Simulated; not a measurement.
(EtBe-mu-OH)2 (C4H12Be2O2). Charge 0, multiplicity 1. Geometry PBE-D4/def2-SVP.

```xyz
20

Be    0.795    0.748    0.385
Be   -0.880   -0.676   -0.330
C     2.031    1.809    0.892
C     2.483    2.861   -0.138
C    -2.109   -1.742   -0.842
C    -2.358   -2.966    0.059
O     0.069   -0.566    0.970
O    -0.160    0.644   -0.912
H     1.697    2.324    1.826
H     2.914    1.211    1.227
H     3.283    3.536    0.238
H     2.880    2.389   -1.064
H     1.642    3.517   -0.455
H     0.167   -1.095    1.772
H    -3.059   -1.166   -0.956
H    -1.887   -2.084   -1.882
H    -1.452   -3.603    0.152
H    -2.640   -2.668    1.092
H    -3.172   -3.630   -0.309
H    -0.245    1.158   -1.725
```

B3LYP takes the VWN-RPA correlation.

Task: Estimate the orbital energies around the gap (eV) with PBE-D4/def2-TZVP, r2SCAN-D4/def2-TZVP, B3LYP-D4/def2-TZVP, PBE0-D4/def2-SVP, PBE0-D4/def2-TZVP.

Result: 
```json
{"orbital": "HOMO−5", "PBE-D4/def2-TZVP": "-8.16", "r2SCAN-D4/def2-TZVP": "-8.47", "B3LYP-D4/def2-TZVP": "-9.33", "PBE0-D4/def2-SVP": "-9.56", "PBE0-D4/def2-TZVP": "-9.58"}
{"orbital": "HOMO−4", "PBE-D4/def2-TZVP": "-7.83", "r2SCAN-D4/def2-TZVP": "-8.23", "B3LYP-D4/def2-TZVP": "-9.29", "PBE0-D4/def2-SVP": "-9.46", "PBE0-D4/def2-TZVP": "-9.56"}
{"orbital": "HOMO−3", "PBE-D4/def2-TZVP": "-7.53", "r2SCAN-D4/def2-TZVP": "-7.84", "B3LYP-D4/def2-TZVP": "-8.74", "PBE0-D4/def2-SVP": "-8.88", "PBE0-D4/def2-TZVP": "-8.93"}
{"orbital": "HOMO−2", "PBE-D4/def2-TZVP": "-7.51", "r2SCAN-D4/def2-TZVP": "-7.82", "B3LYP-D4/def2-TZVP": "-8.71", "PBE0-D4/def2-SVP": "-8.85", "PBE0-D4/def2-TZVP": "-8.91"}
{"orbital": "HOMO−1", "PBE-D4/def2-TZVP": "-5.92", "r2SCAN-D4/def2-TZVP": "-6.15", "B3LYP-D4/def2-TZVP": "-7.03", "PBE0-D4/def2-SVP": "-7.21", "PBE0-D4/def2-TZVP": "-7.24"}
{"orbital": "HOMO", "PBE-D4/def2-TZVP": "-5.65", "r2SCAN-D4/def2-TZVP": "-5.89", "B3LYP-D4/def2-TZVP": "-6.76", "PBE0-D4/def2-SVP": "-6.94", "PBE0-D4/def2-TZVP": "-6.96"}
{"orbital": "LUMO", "PBE-D4/def2-TZVP": "-0.96", "r2SCAN-D4/def2-TZVP": "-0.31", "B3LYP-D4/def2-TZVP": "-0.56", "PBE0-D4/def2-SVP": "0.39", "PBE0-D4/def2-TZVP": "-0.27"}
{"orbital": "LUMO+1", "PBE-D4/def2-TZVP": "-0.09", "r2SCAN-D4/def2-TZVP": "0.67", "B3LYP-D4/def2-TZVP": "0.39", "PBE0-D4/def2-SVP": "1.24", "PBE0-D4/def2-TZVP": "0.72"}
{"orbital": "LUMO+2", "PBE-D4/def2-TZVP": "0.28", "r2SCAN-D4/def2-TZVP": "1.02", "B3LYP-D4/def2-TZVP": "0.61", "PBE0-D4/def2-SVP": "1.45", "PBE0-D4/def2-TZVP": "0.88"}
{"orbital": "LUMO+3", "PBE-D4/def2-TZVP": "0.53", "r2SCAN-D4/def2-TZVP": "1.04", "B3LYP-D4/def2-TZVP": "1.08", "PBE0-D4/def2-SVP": "1.52", "PBE0-D4/def2-TZVP": "1.33"}
{"orbital": "LUMO+4", "PBE-D4/def2-TZVP": "0.63", "r2SCAN-D4/def2-TZVP": "1.13", "B3LYP-D4/def2-TZVP": "1.27", "PBE0-D4/def2-SVP": "1.81", "PBE0-D4/def2-TZVP": "1.51"}
{"orbital": "LUMO+5", "PBE-D4/def2-TZVP": "1.04", "r2SCAN-D4/def2-TZVP": "1.85", "B3LYP-D4/def2-TZVP": "1.53", "PBE0-D4/def2-SVP": "2.57", "PBE0-D4/def2-TZVP": "1.90"}
```

Wall times with 20 atoms in the input: PBE0-D4/def2-SVP single point, 2.6 s; PBE-D4/def2-TZVP single point, 4.3 s; PBE0-D4/def2-TZVP single point, 5.5 s; B3LYP-D4/def2-TZVP single point, 6 s; r2SCAN-D4/def2-TZVP single point, 7 s. They ran on 4 threads of Arm Neoverse V1. Launch command: `dft run in.yaml --threads 4 --pin off --events-out ev --progress --plain --max-ram 4787MiB`. The times give a sense of scale, and aren't a controlled comparison. The hosts were shared with other jobs. The program was a development build.
